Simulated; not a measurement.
The structure below was handed to an optimiser as a first guess. FHOSi2, drawn as O[Si]#[Si]F.

```xyz
5

Si    -0.2213    -0.1951    -0.1905
Si     1.5398     0.1518     0.4532
F      3.0972     0.4586     1.0224
O     -1.8255    -0.5108    -0.7766
H     -2.5902     0.0954    -0.5084
```
Charge 0, spin multiplicity 1.

Level of theory: PBE/def2-TZVP, restricted.

After 26 energy evaluations the energy has fallen by 63.6 kcal/mol and the intended bonds are there. The end point (C1): minimum.

Final geometry:
Bonds (Å): Si1–Si2 2.234, Si1–O4 1.665, Si2–F3 1.629, O4–H5 0.973; angles (°): Si2–Si1–O4 124.3, Si1–Si2–F3 117.0, Si1–O4–H5 116.0.

Another start of this set ends 46.2 kcal/mol lower at this level (bonds 1 F–Si, 2 H–Si, 2 O–Si, 1 Si–Si; C1). The run left the plane of its flat start without a push: numerical noise or an electronic solution of lower symmetry broke it. Bonds are judged by distance (1.2 times the sum of covalent radii, 1.32 for bridging hydrogen, 1.5 where pieces are held stiffly; atoms across a flat four-ring of two O, N, S or halogen bridges, and doubly bridged s-block atoms, are not joined).
